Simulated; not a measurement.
An input meant for the cluster PtO₂⁻ (charge -1, doublet).

```yaml
crystal:
  periodic: [false, false, false]
  atoms:
    - {symbol: Pt, position_ang: [0.000002, -0.000002, 0.000000]}
    - {symbol: O, position_ang: [-0.108410, -0.314810, 1.736738]}
    - {symbol: O, position_ang: [0.108409, 0.314812, -1.736738]}
basis:
  gaussian: {orbitals: cc-pVTZ-rifit}
total_charge: -1
magnetization: {spin_polarized: true, initial_magnetization: 1}
hamiltonian: {xc: {name: B3LYP5}, pseudopotentials: {relativity: scalar}}
scf: {omitted_lower_state_checks: [starts]}
output: {forces: true}
```

```sh
$ dft run in.yaml --threads 4 --pin off --events-out ev --progress --plain --max-ram 3916MiB
```

It prints (some lines left out):

```
Functional definition: B3LYP5
Error: [file] the basis set cc-pVTZ-RIFIT has no functions for Pt
```

In this input the basis set is misnamed or doesn't suit the job. The input was rejected before any iteration.

Timing: the calculation behind this (3 atoms in its input) lasted 0.05 s of wall time on 4 threads of Arm Neoverse V1. The host was shared, and the program was a development build.
